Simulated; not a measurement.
Saddle point of C2H7BOS, singlet (C₂H₇BOS ([CH3][O][B]([CH3])[SH]) → CH₃BS ([CH3][B][S]) + CH₄O ([CH3][OH]) (still joined by a long B–O bond); bonds formed: O2–H5; bonds broken: S4–H5; bonds weakened to dative contacts: B1–O2), PBE0-D4/def2-TZVP structure:

```tsv
atom	x (Å)	y (Å)	z (Å)
B1	-0.4121	0.0383	0.9276
O2	-0.1452	1.0432	-0.1619
C3	0.7920	0.8089	-1.2154
S4	-0.2072	0.9950	2.3615
H5	0.0863	1.6920	0.7732
C6	-0.7360	-1.4273	0.5232
H7	0.7896	1.6796	-1.8683
H8	0.4723	-0.0704	-1.7740
H9	1.7915	0.6467	-0.8052
H10	-1.5244	-1.4689	-0.2357
H11	-1.0508	-2.0180	1.3828
H12	0.1439	-1.9189	0.0921
```

Energies are electronic, without zero-point energy. Barriers and step energies count from the start structure reached by relaxing down the imaginary mode; all methods use the PBE0-D4 structures, on which another method's saddle can fall below an end. Computed with an electronic-structure code (basis: def2-TZVPP, with def2-QZVPP for the basis limit); correlated methods freeze the cores. B3LYP uses VWN-RPA correlation. Extrapolation: Hartree–Fock as exp(−7.88 √X), correlation as X^−2.97.

| method | barrier (kcal/mol) | step energy (kcal/mol) |
| --- | --- | --- |
| SPW92 | ? | 33.86 |
| PBE-D4 | 36.73 | 34.63 |
| BLYP-D4 | 39.69 | 35.55 |
| r2SCAN-D4 | 39.49 | 35.91 |
| B97M-V | 42.41 | 36.50 |
| PBE0-D4 | 40.33 | 36.32 |
| B3LYP-D4 | 42.35 | 36.91 |
| r2SCAN0-D4 | 41.87 | 36.92 |
| BHLYP-D4 | 46.75 | 38.85 |
| CAM-B3LYP-D4 | 43.70 | 38.05 |
| wB97X-V | 43.80 | 38.02 |
| wB97M-V | 42.38 | 36.41 |
| B2PLYP | 42.12 | 36.34 |
| PBE-QIDH | ? | 36.63 |
| RPA on PBE | 42.49 | 36.51 |
| HF | ? | 41.43 |
| MP2 | 40.15 | 34.91 |
| CCSD | 45.14 | 37.39 |
| CCSD(T) | 42.51 | 35.97 |

(1) Fill in the withheld barriers. (Judge from chemistry; the value comes from the calculation.)

No T1 diagnostic of these runs exceeds 0.015.

Results:

(1) The calculation gives: SPW92 33.40; PBE-QIDH 41.92; HF 54.46 kcal/mol. Each is the energy of the saddle less that of the start structure, by the same method.

For comparison, the barrier by CCSD(T) at an estimated basis limit (MP2 extrapolated from triple and quadruple zeta, plus CCSD(T) − MP2 in triple zeta) is 42.08 kcal/mol.

Labels in which every atom is bracketed show which atoms are joined, not bond orders.

For scale, one of the runs: CCSD(T)/def2-TZVPP, 264 basis functions, launched by `dft run in.yaml --threads 8 --pin off --events-out ev --progress --plain --max-ram 19148MiB`. Time: 76 s of wall clock on 8 CPU threads of an Arm Neoverse V2; the host was shared. Peak host memory: 6.6 GiB.
